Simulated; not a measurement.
A set of 12 reactions (hydrogenolysis), with CCSD(T)/CBS values in kJ/mol:

```json
{"reaction": "`CC[Si](Cl)(Cl)Cl` + H₂ → `C[Si](Cl)(Cl)Cl` + CH₄", "ΔE": "-75.0"}
{"reaction": "`C=[N][Ga]([Cl])[Cl]` + H₂ → `[Cl][GaH][Cl]` + `C=N`", "ΔE": "-8.0"}
{"reaction": "`CC#CCCCCC` + H₂ → `CC#CCCC` + `CC`", "ΔE": "-58.5"}
{"reaction": "`CC#CCCCCC` + H₂ → `C#CCCCCC` + CH₄", "ΔE": "-49.4"}
{"reaction": "`[SiH3][SiH]1C[SiH2]O1` + H₂ → `C1[SiH2]O[SiH2]1` + SiH₄", "ΔE": "-23.3"}
{"reaction": "`O=[CH][GaH][SiH3]` + H₂ → `O=[CH][GaH2]` + SiH₄", "ΔE": "3.2"}
{"reaction": "`O[SiH2]S[SiH2]F` + H₂ → `F[SiH2]S[SiH3]` + H₂O", "ΔE": "80.9"}
{"reaction": "`CB[Si](Cl)(Cl)Cl` + H₂ → `B[Si](Cl)(Cl)Cl` + CH₄", "ΔE": "-9.6"}
{"reaction": "`CC/C=C(/C)CC` + H₂ → `C/C=C/CC` + `CC`", "ΔE": "-52.1"}
{"reaction": "`CC(C)CC(=O)c1ccccc1` + H₂ → `CC(=O)c1ccccc1` + `CCC`", "ΔE": "-52.6"}
{"reaction": "`C[CH]([SiH3])[InH2]` + H₂ → `C[CH2][InH2]` + SiH₄", "ΔE": "-10.4"}
{"reaction": "`C[Si]1(Br)C=N1` + H₂ → `Br[SiH]1C=N1` + CH₄", "ΔE": "-13.6"}
```

Gas-phase electronic energies from the program, PBE0-D4/def2-TZVP geometries. CCSD(T)/CBS adds triple-zeta CCSD(T) − MP2 to the extrapolated MP2 energy (def2 sets, frozen cores). This one scheme is used for every species. Double bonds are as drawn, so ΔE can hold a change between cis and trans. Functionals use def2-TZVPP. B3LYP here is the variant with VWN-RPA as its local correlation; programs differ in this. Elements past krypton have def2 core potentials. For Br, Ga, In outer-core shells are correlated without core-valence functions, which leaves a few kJ/mol of doubt a bond. Scalar relativity is left out up to krypton. Each species was taken in one conformer, which may not be the lowest.

Question: Give the mean, mean absolute and largest difference (level minus CCSD(T)/CBS, kJ/mol) for: r2SCAN-D4, PBE0-D4, B3LYP-D4, ωB97X-V, ωB97M-V, B2PLYP, PBE0, B3LYP, MP2/def2-TZVPP, HF/def2-QZVPP, MP2/def2-QZVPP, SCS-MP2/def2-QZVPP, HF/CBS(def2), CCSD/CBS(def2). (An estimate is asked.)

Answer: Computed: 
```tsv
level	mean	mean absolute	largest
r2SCAN-D4	1.1	4.1	8.1
PBE0-D4	-0.4	4.4	9.0
B3LYP-D4	-2.3	3.6	-9.0
ωB97X-V	-2.9	3.5	-9.5
ωB97M-V	-2.3	3.6	-6.7
B2PLYP	-8.0	8.2	-16.0
PBE0	-7.2	8.0	-19.7
B3LYP	-14.2	14.2	-29.4
MP2/def2-TZVPP	3.6	4.7	9.9
HF/def2-QZVPP	-27.0	27.0	-40.1
MP2/def2-QZVPP	4.6	5.1	9.6
SCS-MP2/def2-QZVPP	-2.0	3.1	-8.9
HF/CBS(def2)	-27.0	27.0	-40.1
CCSD/CBS(def2)	-5.1	5.1	-7.6
```

The largest T1 diagnostic in the set is 0.017, for `O=[CH][GaH][SiH3]` (customary mark 0.02).

CCSD(T)/CBS is a level of theory with its own doubt, and the functionals carry their triple-zeta basis error, so these figures describe this set and don't rank the functionals.

Wall times of runs on species here (2 to 26 atoms): PBE0-D4/def2-TZVPP single point (30 runs), 0.05 to 11 s each on 2 to 4 threads, plus one NVIDIA H100 GPU for 6 of the runs; wB97X-V/def2-TZVPP single point (30 runs), 0.15 to 31 s each on 2 to 4 threads, plus one NVIDIA H100 GPU for 6 of the runs; MP2/def2-QZVPP single point (23 runs), 9 to 39 s each on 2 to 4 threads, plus one NVIDIA H100 GPU for 6 of the runs; PBE0-D4/def2-TZVP vibrational analysis (24 runs), 0.15 s to 8.5 min each on 2 to 4 threads, plus one NVIDIA H100 GPU for one of the runs. They ran on various AMD EPYC, Arm Neoverse and Intel Xeon processors (where recorded). Some hosts and some GPUs were shared with other jobs. The program was a development build.
